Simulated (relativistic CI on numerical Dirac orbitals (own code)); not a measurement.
Calculated at this level of theory: Dirac-Coulomb-Breit CI, KLI orbitals optimised for each configuration, QED by a radiative potential, unscaled Slater integrals (own radial code, finite nucleus).

The strongest absorption lines from the ground level of an ion, among the configurations computed and to levels below about 4120 eV (vacuum wavelength in nm, gf): 0.35027 (0.11), 0.74343 (2.8), 0.79479 (1.1).

(1) Which ion is it?
A. Og LXXXV
B. Og LXXXVII
C. Rf LXXIII
D. Og LXXXIX

## Answers

(1) B. Og LXXXVII has 32 electrons and the ground level 4s2.4p2 3P_0; the strongest line goes to 4s2.4p.4d 3D°_1. The pattern of lines fixes the number of electrons, and along that sequence the line energies rise steadily with the charge (about as its square where n changes within one kind of shell, about linearly where n is kept but much faster in heavy ions where fine structure, which grows about as Z⁴, sets the gap, and irregularly where shells cross), which fixes Z. Configurations outside the model, such as inner-shell arrays, can give stronger lines. At this charge energies of transitions that change n are usually good to better than 1 %, and those within a shell (Δn = 0) to a few per cent.

LS names give the leading component of a level, which can be under half, so a name can repeat, a term be missing and a line seem to break the LS rules.

Time and hardware: the calculation behind this took 1.4 s of wall time on one thread (processor not recorded).
